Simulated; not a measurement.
Ligand exchange: GaH2F + C2H4S → GaH2(SH) + C2H3F

Gas-phase species: GaH2F `[F][GaH2]`, singlet; C2H4S `C=CS`, singlet; GaH2(SH), singlet; C2H3F `C=CF`, singlet. The partners trade F for SH: Ga–F and C–SH bonds give way to Ga–SH and C–F.

Shapes, held fixed at every level: PBE0-D4/def2-TZVP. Flexible molecules stand in one conformer, not always the lowest. Programs: an electronic-structure code. Electronic energies: no zero-point or thermal term.

(1) Estimate ΔE of this reaction.

## Answers

(1) The highest level, CCSD(T)/def2-TZVPP, gives ΔE = +25.3 kJ/mol; the levels span +18.4 to +34.5. The column of differences is taken from that level and isn't an error. No measured value is set beside it here. Relativity is left out for Ga. Outer-core shells of Ga are correlated, in sets that cover them unevenly. Core time is wall time times threads, on shared x86 and Arm servers, and rough.

| level | kind | ΔE (kJ/mol) | less CCSD(T)/def2-TZVPP | core time (sum over the molecules) |
| --- | --- | --- | --- | --- |
| PBE-D4/def2-TZVPP | GGA | +20.7 | -4.6 | 10 s |
| r2SCAN-D4/def2-TZVPP | meta-GGA | +22.3 | -3.0 | 20 s |
| PBE0-D4/def2-TZVPP | global hybrid | +18.4 | -6.9 | 13 s |
| wB97M-V/def2-TZVPP | range-separated hybrid | +21.8 | -3.5 | 38 s |
| B2PLYP/def2-TZVPP | double hybrid | +27.7 | +2.4 | 20 s |
| MP2/def2-TZVPP | perturbation theory | +34.5 | +9.2 | – |
| CCSD(T)/def2-TZVPP | coupled cluster or CI | +25.3 | 0.0 | – |

Cost: 27 timed runs behind this (inputs of 4 to 7 atoms) needed 1.1 to 30 s of wall time each (median 2.8 s), on 2 threads of AMD EPYC 7R13 (where recorded). Of these: PBE-D4/def2-TZVPP single point (4 runs, 4 to 7 atoms), 1.1 to 1.4 s each; PBE0-D4/def2-TZVP vibrational analysis (3 runs, 4 to 6 atoms), 27 to 30 s each. The times give a sense of scale, and aren't a controlled comparison. Some hosts were shared, and the program was a development build.
